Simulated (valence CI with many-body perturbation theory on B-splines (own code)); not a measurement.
**Sensitivity of CI+MBPT for Ra65+**

Computed by relativistic CI+MBPT: five valence electrons over a frozen Dirac-Fock core [Ar], radial functions for each j: 6 s, 6 p, 5 d, 5 f, 1 g, with the one-electron correlation potential Σ1, the two-electron term Σ2, the three-electron term Σ3, Breit, model QED; selected CI, second order for the rest, scaled by the run's own slope (own B-spline code, finite nucleus).

The last digits are not significant, and no measured levels were compared; by estimate large intervals hold to a few tenths of a per cent, small ones and those within an open d or f shell to about a per cent. Among the levels kept, up to 270 cm⁻¹ of a level comes from second order outside the variational space, and about a tenth of that is noise between levels of different J, which matters for small intervals. The list stops below the first excitations out of the core. Only levels of the ground parity were solved; by the run's estimate the other parity begins above the list, which can be wrong where configurations are misplaced.

The reference run has the lowest level (3d3/2^4 3d5/2) J=5/2 and an ionisation energy of 7383.32 eV. Its largest variational space holds 10000 state functions.

Levels are named by their leading jj configuration (3d3/2^4 stands for four electrons in 3d with j = 3/2), which in mixed levels can hold well under half, so a name can repeat and another be missing. Letters in brackets count levels of one name in rising energy.

Changed runs:
A. size limit of the variational space 10000 → 3000
B. hole-hole ladder in Σ2 on → off
C. screening of Σ1 on → off
D. closed core [Ar] → [Ar] 3d1 (bad on purpose)

Excitation energies of the reference run in cm⁻¹, and shifts in cm⁻¹:

```csv
Level,Reference,A,B,C
(3d3/2^3 3d5/2^2) J=5/2 [a],1177780,-118,-5163,+323
(3d3/2^3 3d5/2^2) J=7/2 [a],1286020,+153,-4911,+323
(3d3/2^3 3d5/2^2) J=11/2,1291040,-381,-9190,+322
(3d3/2^3 3d5/2^2) J=3/2 [a],1311770,-270,-789,+324
(3d3/2^3 3d5/2^2) J=9/2,1356320,+266,-6128,+324
(3d3/2^3 3d5/2^2) J=5/2 [b],1401560,+140,-1515,+327
(3d3/2^3 3d5/2^2) J=7/2 [b],1442060,+272,-2917,+326
(3d3/2^3 3d5/2^2) J=1/2,1456290,-462,+846,+332
(3d3/2^3 3d5/2^2) J=3/2 [b],1640780,-216,+9019,+336
(3d3/2^2 3d5/2^3) J=5/2,2452120,-67,-6578,+644
(3d3/2^2 3d5/2^3) J=11/2,2536880,-404,-12694,+645
(3d3/2^2 3d5/2^3) J=7/2,2541470,+118,-7987,+646
Ionisation energy (eV),7383.32,-0.09,-0.58,-0.06
```

Run D: It gave no result: the perturbation theory needs a core of closed shells. The program said: "the core must hold closed shells only".

Time and hardware: 4 of the runs behind this needed 17 to 24 s of wall time each, on one thread of Arm Neoverse V1. The hosts were shared with other jobs, which can slow a run.
